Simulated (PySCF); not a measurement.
These 3 structures share the formula C2H10Si2. Level of theory: PBE0-D3(BJ)/def2-SVP geometry optimisation, gas phase (PySCF 2.14.0). Energies are electronic, without zero-point or thermal terms, for one conformer each. No frequencies were run at this level. Point groups hold within 0.08 Å.

Task: Rank from lowest to highest electronic energy at this level (kcal/mol).
A. `[SiH3:1][CH2:2][CH2:3][SiH3:4]` with Si1–C2–C3–Si4 180°
B. `[CH3:1][SiH2:2][SiH2:3][CH3:4]` with C1–Si2–Si3–C4 -177°
C. `[CH3:1][SiH2:2][CH2:3][SiH3:4]` with C1–Si2–C3–Si4 -61°

Result: B (0.0), C (0.6), A (14.5).

As drawn, the lowest has an Si–Si bond, which the highest lacks. Neighbours under 2.5 kcal/mol apart (C[SiH2][SiH2]C and C[SiH2]C[SiH3]) can change places with a better method, another conformer or zero-point energy.

| SMILES | E (Eh) | E rel (kcal/mol) | dipole (D) | point group | A, B, C (MHz) |
| --- | --- | --- | --- | --- | --- |
| C[SiH2][SiH2]C | -660.64374 | 0.0 | 0.04 | near C2h | 9932, 1866, 1665 |
| C[SiH2]C[SiH3] | -660.64276 | 0.6 | 0.73 | C1 | 7296, 2164, 1860 |
| [SiH3]CC[SiH3] | -660.62071 | 14.5 | 0.00 | C2h | 17793, 1397, 1358 |

Task: As an exercise, what shares would exp(−E/RT) give at 2000 K from these electronic energies alone (no entropy, no degeneracies)?

Result: RT = 3.974 kcal/mol: C[SiH2][SiH2]C 53.1 %, C[SiH2]C[SiH3] 45.5 %, [SiH3]CC[SiH3] 1.4 %.

Run times: 3 timed runs behind this (PBE0-D3(BJ)/def2-SVP geometry optimisation; inputs of 14 atoms) took 22 to 30 s of wall time each, on one thread of Arm Neoverse V1 (where recorded). Some hosts were shared, so the times are rough.
